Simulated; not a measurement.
The mean radii <r> (bohr) of the occupied orbitals of an atom or ion are listed with their occupations. Calculated with a radial shooting solver on a logarithmic mesh with Libxc functionals: scalar-relativistic Kohn-Sham, PBE, spin-polarised, spherical densities, finite nucleus; Fermi nuclear charge, rms radius of each element as measured or else 0.836 A^(1/3) + 0.57 fm.

| orbital | occ. | <r> |
|---|---|---|
| 1s up | 1 | 0.01124 |
| 1s down | 1 | 0.01124 |
| 2s up | 1 | 0.04712 |
| 2s down | 1 | 0.04712 |
| 2p up | 3 | 0.04576 |
| 2p down | 3 | 0.04576 |
| 3s up | 1 | 0.1222 |
| 3s down | 1 | 0.1222 |
| 3p up | 3 | 0.1295 |
| 3p down | 3 | 0.1295 |
| 3d up | 5 | 0.1187 |
| 3d down | 5 | 0.1187 |
| 4s up | 1 | 0.2615 |
| 4s down | 1 | 0.2615 |
| 4p up | 3 | 0.2875 |
| 4p down | 3 | 0.2875 |
| 4d up | 5 | 0.2969 |
| 4d down | 5 | 0.2969 |
| 4f up | 7 | 0.2850 |
| 4f down | 7 | 0.2850 |
| 5s up | 1 | 0.5252 |
| 5s down | 1 | 0.5250 |
| 5p up | 3 | 0.5993 |
| 5p down | 3 | 0.5991 |
| 5d up | 5 | 0.6863 |
| 5d down | 5 | 0.6861 |
| 6s up | 1 | 1.128 |
| 6s down | 1 | 1.128 |
| 6p up | 3 | 1.418 |
| 6p down | 3 | 1.416 |
| 5f up | 7 | 0.9152 |
| 5f down | 6 | 0.9144 |
| 7s up | 1 | 2.848 |
| 7s down | 1 | 2.854 |
| 6d up | 1 | 2.198 |
| 7p up | 1 | 3.890 |

Name the element and its charge. Open shells, if any, are filled with parallel spins first.

Answer. Z = 104, rutherfordium, charge +1: Rf+ in [Rn] 5f13 6d1 7s2 7p1. The 1s radius gives Z: for a bare nucleus <r> = (2 gamma + 1)/(2Z) with gamma = sqrt(1 - (Z/c)^2), 0.01107 bohr for Z = 104, and screening makes it slightly larger (0.01124 here). The occupations add up to 103, and the charge is Z minus that.

The run behind this took 0.37 s (wall time) on one thread (processor not recorded).
